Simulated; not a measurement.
Z-matrix (Å, degrees):
```
Si
Si 1 2.3473
Si 1 2.3475 2 108.73
Si 1 2.3484 2 109.29 3 -119.27
Si 1 2.3488 2 109.34 3 119.81
Si 5 2.3518 1 109.49 2 179.49
O 6 1.7022 5 104.25 1 -178.95
H 7 0.9747 6 114.24 5 177.27
Si 4 2.3524 1 109.28 2 -61.14
O 9 1.7025 4 104.12 1 -179.27
H 10 0.9747 9 114.18 4 179.15
Si 5 2.3568 1 109.88 2 60.01
H 12 1.5100 5 109.05 1 179.26
Si 5 2.3570 1 109.57 2 -60.60
H 14 1.5105 5 109.04 1 -179.35
Si 4 2.3571 1 109.54 2 179.15
H 16 1.5101 4 109.30 1 179.71
Si 3 2.3574 1 109.72 2 -60.25
H 18 1.5113 3 108.94 1 -179.92
Si 2 2.3576 1 109.58 3 -179.30
H 20 1.5110 2 109.11 1 -179.65
Si 4 2.3578 1 109.95 2 58.73
H 22 1.5101 4 108.67 1 -179.64
Si 3 2.3585 1 109.00 2 -179.99
H 24 1.5147 3 108.86 1 -178.81
Si 24 2.3583 25 109.79 3 123.73
H 26 1.5034 24 112.32 25 -50.90
H 26 1.5108 27 108.00 24 -118.22
Si 20 2.3585 21 109.91 2 124.75
H 29 1.5036 20 112.72 21 -50.26
H 29 1.5109 30 107.87 12 118.19
Si 18 2.3585 19 109.96 3 -124.81
H 32 1.5037 18 112.70 19 50.25
H 32 1.5110 33 107.84 27 177.20
Si 2 2.3593 1 109.12 3 -59.76
H 35 1.5145 2 108.56 1 179.98
Si 35 2.3589 36 109.52 2 -123.66
H 37 1.5034 35 112.44 36 50.55
H 37 1.5108 38 107.97 30 179.90
Si 12 2.3613 13 109.86 5 122.64
H 40 1.5045 12 112.30 13 -48.38
H 40 1.5132 41 107.16 12 -117.33
Si 16 2.3616 17 109.73 4 122.78
H 43 1.5044 16 112.17 17 -48.91
H 43 1.5133 44 107.17 41 175.43
Si 22 2.3623 23 109.44 4 -123.94
H 46 1.5032 22 112.42 23 49.83
H 46 1.5107 47 108.07 22 117.87
Si 46 2.3553 47 112.55 48 118.62
O 49 1.7015 46 107.22 47 -48.29
H 50 0.9753 49 113.64 46 -179.08
Si 20 2.3626 21 109.66 2 -122.63
H 52 1.5042 20 112.36 21 48.45
H 52 1.5131 53 107.29 47 -179.33
Si 14 2.3627 15 109.67 5 -123.87
H 55 1.5056 14 111.88 15 51.02
H 55 1.5114 56 107.45 14 117.41
Si 18 2.3627 19 109.57 3 122.88
H 58 1.5054 18 112.04 19 -50.47
H 58 1.5113 59 107.47 18 -117.55
Si 24 2.3637 25 109.21 3 -123.87
H 61 1.5049 24 112.49 25 47.78
H 61 1.5132 62 107.14 56 177.85
Si 35 2.3639 36 108.76 51 89.30
H 64 1.5035 35 112.59 36 -48.99
H 64 1.5109 65 107.95 59 -179.28
Si 64 2.3550 65 112.88 59 61.84
O 67 1.7011 64 107.26 65 47.09
H 68 0.9753 67 113.63 64 -179.64
```
Charge 0, multiplicity 1.

Question: Predict the dipole moment, HOMO and vertical ionisation energy (Delta-SCF) from PBE-D3(BJ)/def2-SVP.

Answer: 
```
Quantity                                   Value
--------------------------------------  --------
dipole moment                             1.97 D
HOMO                                    -5.95 eV
vertical ionisation energy (Delta-SCF)   7.29 eV
```
